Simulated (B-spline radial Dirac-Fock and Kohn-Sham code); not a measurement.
These are calculated numbers from an atomic code on a B-spline grid; the model is ΔSCF Dirac-Fock with Breit, self-energy and vacuum polarisation, finite nucleus, configuration average. Free atoms and ions in their tabulated ground configurations, energies from the vacuum level.

**Question.** Order these levels by binding energy, lowest first.
A. Hg⁷⁺ 4p3/2
B. Mo⁷⁺ 3s
C. Ce⁶⁺ 4s
D. At 4d3/2
E. Ac²⁺ 4d5/2
F. Ag⁶⁺ 3s

**Answer.** C (390.2 eV), D (538.7 eV), B (631.4 eV), E (668.0 eV), A (701.9 eV), F (835.1 eV).

**Question.** Order these levels by binding energy, lowest first.
A. Es²⁺ 2p1/2
B. Pd²⁺ 1s
C. Ds⁵⁺ 2s
D. Lr⁷⁺ 2s
E. Er⁷⁺ 1s
F. Md 2s

**Answer.** B (24384.4 eV), A (25884.2 eV), F (28401.1 eV), D (30214.2 eV), C (36887.2 eV), E (57602.2 eV).

**Question.** Order these levels by binding energy, lowest first.
A. La⁵⁺ 3d3/2
B. Eu⁵⁺ 3d5/2
C. Np⁶⁺ 4p3/2
D. Es⁶⁺ 4d3/2
E. Th³⁺ 4d5/2
F. Ga 2p1/2

**Answer.** E (708.3 eV), A (919.9 eV), D (1133.4 eV), F (1152.1 eV), C (1180.2 eV), B (1214.3 eV).
